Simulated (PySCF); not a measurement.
Level of theory: PBE0-D3(BJ)/def2-TZVP in PySCF 2.14.0. All species are isolated molecules in the gas phase. One relaxed conformer stands for a flexible species; it need not be the lowest. Delta-SCF ions had no search for a lower state. Excitations are Tamm–Dancoff values on a coarser integration grid. The basis has no diffuse functions, so Rydberg states are missing or too high.

Reference species (SMILES): `C(SS)SS` (neutral, multiplicity 1).

| Quantity | Result |
|---|---|
| T1 excitation (TDA) | 4.08 eV |
| HOMO | -7.14 eV |
| LUMO | -0.90 eV |
| vertical ionisation energy (Delta-SCF) | 8.99 eV |

Changed species: `SC(S)(S)S`.

**Question.** What does the change do to the T1 excitation (TDA), HOMO, LUMO and vertical ionisation energy (Delta-SCF)?

**Answer.** the T1 excitation (TDA) falls by 0.18 eV, to 3.90 eV; the HOMO goes up by 0.19 eV, to -6.95 eV; the LUMO falls by 0.30 eV, to -1.20 eV; the vertical ionisation energy (Delta-SCF) decreases by 0.17 eV, to 8.82 eV.
